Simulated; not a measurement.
Values are calculated unless marked as measured or tabulated.
Q: These are the eigenvalues of the occupied orbitals of an atom or ion with whole-number occupations (hartree). Code: a radial shooting solver on a logarithmic mesh with Libxc functionals. Model: scalar-relativistic Kohn-Sham, revPBE, spin-polarised, spherical densities, finite nucleus; Fermi nuclear charge, rms radius of each element as measured or else 0.836 A^(1/3) + 0.57 fm.

| orbital | eigenvalue |
|---|---|
| 1s up | -3427.076 |
| 1s down | -3427.074 |
| 2s up | -619.8987 |
| 2s down | -619.8878 |
| 2p up | -529.2125 |
| 2p down | -529.2024 |
| 3s up | -151.6443 |
| 3s down | -151.6388 |
| 3p up | -125.8120 |
| 3p down | -125.8058 |
| 3d up | -100.2207 |
| 3d down | -100.2117 |
| 4s up | -36.46486 |
| 4s down | -36.45302 |
| 4p up | -27.99693 |
| 4p down | -27.98565 |
| 4d up | -18.42747 |
| 4d down | -18.41435 |
| 4f up | -7.92181 |
| 4f down | -7.90595 |
| 5s up | -7.84012 |
| 5s down | -7.77896 |
| 5p up | -5.40367 |
| 5p down | -5.33379 |
| 5d up | -2.64658 |
| 5d down | -2.56616 |
| 6s up | -1.76006 |
| 6s down | -1.66136 |
| 6p up | -1.18117 |
| 7p up | -0.43508 |

Which element is it, and in what charge state? The configuration may be excited. Open shells, if any, are filled with parallel spins first.

A: Z = 84, polonium, charge +2: Po2+ in [Xe] 4f14 5d8 6s2 6p2 7p2. The list shows which subshells hold electrons but not how many an open one holds; the 1s level, -3427.1 hartree, gives Z - s = 82.8 by -(Z - s)^2/2, which with screening and relativity narrows Z to a few neighbours, and the depths of the outer levels then fix element, charge and occupations together.

Timing: the run behind this took 0.25 s (wall time) on one thread (processor not recorded).
